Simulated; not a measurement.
A set of 12 reactions (ligand exchange), with CCSD(T)/CBS values in kJ/mol:

| reaction | ΔE |
| --- | --- |
| `C[N](C)[In]([Cl])[Cl]` + HI → `[Cl][In]([Cl])[I]` + `CNC` | -125.9 |
| `[SiH3][SiH2][TeH]` + `OBCl` → `[SiH3][SiH2]OBCl` + H₂Te | -9.0 |
| `FB(F)O[SiH3]` + `C[O][Al]([OH])[OH]` → `C[O][Al]([OH])[O][SiH3]` + `OB(F)F` | -21.2 |
| `[CH3][AlH][O]BN` + `NC=O` → `NBNC=O` + `[CH3][AlH][OH]` | 36.6 |
| `CB(C)CO` + H₂S → `CB(C)S` + CH₃OH | -89.7 |
| `OB(O)[O][GeH3]` + `[CH3][Al]([OH])[F]` → `[CH3][Al]([F])[O][GeH3]` + `OB(O)O` | -6.0 |
| `CBCF` + `OC=[Se]` → `CBOC=[Se]` + `CF` | -125.2 |
| `F[CH2][SnH2][Cl]` + `FCS` → `FC[S][SnH2][Cl]` + `CF` | -99.9 |
| `[CH3][AlH][CH2]F` + `O[SiH2][SiH3]` → `[CH3][AlH][O][SiH2][SiH3]` + `CF` | -195.4 |
| `[NH2][Hf]([NH2])([OH])[F]` + HCl → `[NH2][Hf]([NH2])([F])[Cl]` + H₂O | -41.1 |
| `[OH][SnH2][Br]` + CH₃OH → `C[O][SnH2][OH]` + HBr | 89.9 |
| `[SiH3][SiH2][SiH2][SiH2][GeH2][SiH3]` + CH₃SH → `C[S][GeH2][SiH3]` + `[SiH3][SiH2][SiH2][SiH3]` | -10.7 |

Gas-phase electronic energies from the program, PBE0-D4/def2-TZVP geometries. CCSD(T)/CBS adds triple-zeta CCSD(T) − MP2 to the extrapolated MP2 energy (def2 sets, frozen cores). This one scheme is used for every species. Functionals use def2-TZVPP. B3LYP here is the variant with VWN-RPA as its local correlation; programs differ in this. Elements past krypton have def2 core potentials. For Br, Ge, Hf, I, In, Se, Sn, Te outer-core shells are correlated without core-valence functions, which leaves a few kJ/mol of doubt a bond. Scalar relativity is left out up to krypton. Each species was taken in one conformer, which may not be the lowest.

Q: Give the mean, mean absolute and largest difference (level minus CCSD(T)/CBS, kJ/mol) for: r2SCAN-D4, PBE0-D4, ωB97X-V, ωB97M-V, PBE, B3LYP, HF/def2-TZVPP, SCS-MP2/def2-TZVPP, CCSD/def2-TZVPP, HF/def2-QZVPP, MP2/def2-QZVPP, SCS-MP2/def2-QZVPP, HF/CBS(def2), CCSD/CBS(def2). (Estimate.)

A: Computed: 
```tsv
level	mean	mean absolute	largest
r2SCAN-D4	0.7	2.5	8.4
PBE0-D4	2.2	5.0	10.3
ωB97X-V	1.3	3.2	7.3
ωB97M-V	1.6	3.5	7.2
PBE	4.6	6.4	21.1
B3LYP	0.2	6.2	-14.0
HF/def2-TZVPP	-6.8	11.3	-32.1
SCS-MP2/def2-TZVPP	-2.4	4.0	-8.6
CCSD/def2-TZVPP	-0.5	3.3	-10.4
HF/def2-QZVPP	-7.1	11.5	-31.6
MP2/def2-QZVPP	-1.7	2.4	-6.0
SCS-MP2/def2-QZVPP	-2.4	2.8	-8.8
HF/CBS(def2)	-7.1	11.6	-31.5
CCSD/CBS(def2)	-0.2	1.8	-4.6
```

The largest T1 diagnostic in the set is 0.017, for `CBOC=[Se]` (customary mark 0.02).

CCSD(T)/CBS is a level of theory with its own doubt, and the functionals carry their triple-zeta basis error, so these figures describe this set and don't rank the functionals.

Wall times of runs on species here (2 to 20 atoms): PBE0-D4/def2-TZVPP single point (45 runs), 0.2 to 7 s each on 2 to 4 threads, plus one NVIDIA H100 GPU for 3 of the runs; wB97X-V/def2-TZVPP single point (45 runs), 0.45 to 17 s each on 2 to 4 threads, plus one NVIDIA H100 GPU for 3 of the runs; MP2/def2-QZVPP single point (32 runs), 3.4 to 49 s each on 2 to 4 threads, plus one NVIDIA H100 GPU for 4 of the runs; PBE0-D4/def2-TZVP vibrational analysis (33 runs), 0.8 s to 4.6 min each on 2 to 4 threads, plus one NVIDIA H100 GPU for 2 of the runs. They ran on various AMD EPYC, Arm Neoverse and Intel Xeon processors (where recorded). Some hosts and some GPUs were shared, and the program was a development build.
